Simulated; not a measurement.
Task: All-electron atom: Rn14+ in [Xe] 4f14 5d4. All-electron calculation, scalar-relativistic Kohn-Sham, exchange-only LDA, spin-polarised, spherical densities, point nucleus; open shells are filled with parallel spins first (spin-orbit coupling, left out, can overturn this in heavy ions). Program: a radial shooting solver on a logarithmic mesh with Libxc functionals. Some entries of the table are withheld. Estimate them.

orbital,occ.,eigenvalue (hartree),<r> (bohr),<r^2> (bohr^2)
1s up,1,-3632.371,0.01504,0.0003151
1s down,1,-3632.370,0.01504,0.0003151
2s up,1,-669.4463,0.06325,0.004751
2s down,1,-669.4185,0.06325,0.004751
2p up,3,-569.1230,0.05801,0.004120
2p down,3,-569.0990,0.05801,0.004120
3s up,1,-171.3807,0.1632,0.03048
3s down,1,-171.3653,0.1632,0.03048
3p up,3,-143.0272,0.1660,0.03197
3p down,3,-143.0110,0.1660,0.03197
3d up,5,-115.9051,0.1506,0.02650
3d down,5,-115.8828,0.1506,0.02650
4s up,1,-48.01261,0.3563,0.1432
4s down,1,-47.98323,0.3563,0.1432
4p up,3,-38.71464,0.3812,0.1650
4p down,3,-38.68453,0.3811,0.1649
4d up,5,-28.52515,0.3976,0.1821
4d down,5,-28.48960,0.3973,0.1817
4f up,7,-17.40783,0.4033,0.1918
4f down,7,-17.36689,0.4022,0.1906
5s up,1,-16.49590,0.7472,0.6223
5s down,1,-16.33407,0.7444,0.6179
5p up,3,(1),(2),0.7643
5p down,3,(3),(4),0.7599
5d up,4,-10.28272,0.9436,0.9999
5d down,0,-10.08218,0.9423,0.9984

Result: 
(1) 5p up eigenvalue (hartree): -13.61055
(2) 5p up <r> (bohr): 0.8272
(3) 5p down eigenvalue (hartree): -13.42536
(4) 5p down <r> (bohr): 0.8245

The calculation behind this took 0.29 s of wall time on one thread (processor not recorded).
